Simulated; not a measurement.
Isomers of CH₄BrFSi, relaxed with PBE0-D4/def2-TZVP; electronic energies, one conformer each and not always the lowest. Functionals use def2-TZVPP; CBS adds triple-zeta CCSD(T) − MP2 to the MP2 limit of def2-TZVPP and def2-QZVPP.

Outer-core shells of Br are correlated without core-valence functions. Scalar relativity is left out up to krypton. Spin–orbit coupling is left out.

Q: Order them by energy at frozen-core CCSD(T)/CBS, lowest first. (Estimate.)
A. `FC([SiH3])Br`
B. `C[SiH](F)Br`
C. `FC[SiH2]Br`

A: B (0.0 kcal/mol), C (63.6 kcal/mol), A (98.5 kcal/mol).

Q: How do MP2/CBS(def2), PBE0-D4, HF/CBS(def2), PBE-D4 place them (kcal/mol, against `C[SiH](F)Br`)? (An estimate is asked.)

A: The calculation gave: 
```csv
isomer,MP2/CBS(def2),PBE0-D4,HF/CBS(def2),PBE-D4
`FC([SiH3])Br`,102.5,95.4,100.9,91.5
`FC[SiH2]Br`,66.5,60.9,62.7,59.2
```

Wall times of runs on species here: PBE0-D4/def2-TZVP vibrational analysis (2 runs), 93 s to 1.7 min each. They ran on 4 threads of Arm Neoverse V1 or Intel Xeon Platinum 8259CL. Shared hosts; development build.
